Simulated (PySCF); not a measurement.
An unknown is described by computed data only.

Formula: C7H8.

- UV, first state: lowest singlet excitation: 5.46 eV (227 nm, f = 0.054) [TDDFT B3LYP/def2-SVPD]
- Triplet: lowest triplet excitation (Tamm–Dancoff): 3.58 eV [TDA B3LYP/def2-SVPD]
- Couplings: largest of the computed one-bond spin–spin couplings (means over like bonds): 13C–1H +210.5 (×2), 13C–1H +182.8, 13C–1H +181.0, 13C–1H +172.3, 13C–1H +132.4 (×3), 13C–13C +82.8, 13C–13C +53.8, 13C–13C +53.1 Hz [B3LYP/pcJ-1, spin–dipole term left out]
- 13C NMR: chemical shifts (computed TMS as zero) by class: 148.3 (1 C), 147.8 (1 C), 58.9 (2 C), 49.9 (1 C), 37.8 (1 C), 14.8 (1 C) ppm [GIAO B3LYP/pcSseg-2]
- 1H NMR: chemical shifts (computed TMS as zero) by class: 6.24 (1 H), 5.96 (1 H), 3.82 (2 H), 1.67 (1 H), 1.18 (3 H) ppm [GIAO B3LYP/pcSseg-2]
- Rotational structure: rotational constants A, B, C: 5.267, 3.164, 2.313 GHz [PBE0-D3(BJ)/def2-SVP]
- Polarisability: 73.5 au [B3LYP/def2-SVPD]
- XPS: C1s 289.7, C1s 289.7, C1s 290.5 (×2), C1s 290.7, C1s 290.8, C1s 290.9 eV [ΔSCF SCAN, pcX-2 on the ionised atom, pcseg-1 elsewhere, spin-free X2C]

Gas-phase values; electronic properties from PySCF, density fitting. Levels stand in brackets. Isolated species at its PBE0-D3(BJ)/def2-SVP geometry, gas phase. NMR values are class means; diastereotopic atoms form classes of their own.

Q: Give a SMILES that accounts for the data.

A: Numbering: `[CH3:1][C@@:2]12[CH:3]=[CH:4][C@H:5]3[C@@H:6]1[C@@H:7]23`. Its formula, C7H8, gives 4 degrees of unsaturation: 3 rings and 1 π bond in the structure found. 7 carbons fall into 6 classes; from least to most shielded: alkene CH carbon [C4] (148.3 ppm), alkene CH carbon [C3] (147.8 ppm), sp3 carbon at a ring junction [C6/C7] (58.9 ppm, 2 C), sp3 carbon at a ring junction [C2] (49.9 ppm), sp3 carbon at a ring junction [C5] (37.8 ppm), methyl carbon [C1] (14.8 ppm). Hydrogen classes from least to most shielded: 1 H on an alkene CH carbon, C4 (6.24 ppm), 1 H on an alkene CH carbon, C3 (5.96 ppm), 2 H on 2 like atoms (sp3 carbon at a ring junction), C6/C7 (3.82 ppm), 1 H on an sp3 carbon at a ring junction, C5 (1.67 ppm), 3 H on a methyl carbon, C1 (1.18 ppm, a mean of values up to 0.7 ppm apart in this geometry). The couplings run between: +210.5 Hz, sp3 carbon at a ring junction [C6] and its hydrogen (with 1 like pair); +182.8 Hz, alkene CH carbon [C4] and its hydrogen; +181.0 Hz, alkene CH carbon [C3] and its hydrogen; +172.3 Hz, sp3 carbon at a ring junction [C5] and its hydrogen; +132.4 Hz, methyl carbon [C1] and its hydrogen (with 2 like pairs); +82.8 Hz, alkene CH carbon [C3] and alkene CH carbon [C4]; +53.8 Hz, sp3 carbon at a ring junction [C2] and alkene CH carbon [C3]; +53.1 Hz, alkene CH carbon [C4] and sp3 carbon at a ring junction [C5]. The core levels belong to: C1s 289.7 eV, alkene CH carbon [C3]; C1s 289.7 eV, alkene CH carbon [C4]; C1s 290.5 eV, sp3 carbon at a ring junction [C6/C7]; C1s 290.7 eV, methyl carbon [C1]; C1s 290.8 eV, sp3 carbon at a ring junction [C5]; C1s 290.9 eV, sp3 carbon at a ring junction [C2]. The optimised geometry has point group Cs and is an asymmetric top. Structure: `C[C@@]12C=C[C@H]3[C@@H]1[C@H]32`. Computed isomers that give other values at the same levels: `Cc1ccccc1` (13C chemical shifts (computed TMS as zero) by class: 150.0 (1 C), 138.8 (2 C), 138.0 (2 C), 134.7 (1 C), 24.1 (1 C) ppm); `C1[C@H]2[C@@H]3[C@H]2[C@@H]2[C@H]1[C@H]32` (13C chemical shifts (computed TMS as zero) by class: 36.9 (1 C), 26.5 (2 C), 17.1 (4 C) ppm); `C1=CC=CCC=C1` (lowest singlet excitation: 4.49 eV (276 nm, f = 0.096)). The assignments are read from this structure; whether some other isomer fits the data as well wasn't checked.

Cost: 8 timed runs behind this (inputs of 15 atoms) took 34 to 85 s of wall time each (median 56 s), on one thread of Intel Xeon Platinum 8488C (where recorded). Of these: PBE0-D3(BJ)/def2-SVP geometry optimisation, 34 s; B3LYP/pcJ-1 indirect spin-spin coupling, 42 s; B3LYP/pcSseg-2 NMR shielding (3 runs), 52 to 69 s each; TDDFT B3LYP/def2-SVPD (2 runs), 54 to 85 s each. This isn't a like-for-like benchmark. Some hosts were shared with other jobs.
